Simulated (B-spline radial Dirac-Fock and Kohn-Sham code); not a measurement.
L2 emission of No²⁺

System: No²⁺ in the configuration 1s2 2s2 2p6 3s2 3p6 3d10 4s2 4p6 4d10 4f14 5s2 5p6 5d10 5f14 6s2 6p6, inside a Watson sphere of charge -2 and radius 2.2 Å (a model of the Madelung potential; inside it an electron's potential energy is raised by 13.1 eV).

Model: independent-particle radiative and Coulomb Auger rates from relativistic LDA hole-state orbitals, with Dirac-Fock energies. Program: a radial B-spline solver.

```csv
line,multipole,energy (eV),rate (s⁻¹),share (%)
Lη (L2-M1),E1,20572.2,2.32e+14,2.15
L2-M3,E2,22544.4,1.43e+13,0.133
Lβ1 (L2-M4),E1,23225.7,8.00e+15,74.3
Lγ5 (L2-N1),E1,26153.1,6.59e+13,0.612
L2-N3,E2,26782.7,4.65e+12,0.0432
Lγ1 (L2-N4),E1,27107.5,1.96e+15,18.2
L2-N6,E2,27610.7,1.58e+13,0.147
L2-O1,E1,27762.4,1.87e+13,0.173
Lγ6 (L2-O4),E1,28089.1,4.41e+14,4.09
L2-P1,E1,28188.0,3.74e+12,0.0347
```

The listed lines hold 99.9 % of the radiative rate. The radiative width is 7.09 eV in the length form and 7.28 eV in the velocity form; the two differ because the transition energies are not eigenvalue differences of the potential that gave the orbitals.

Values without a named source are computed, but for edge energies of neutral atoms, which are taken from tables.
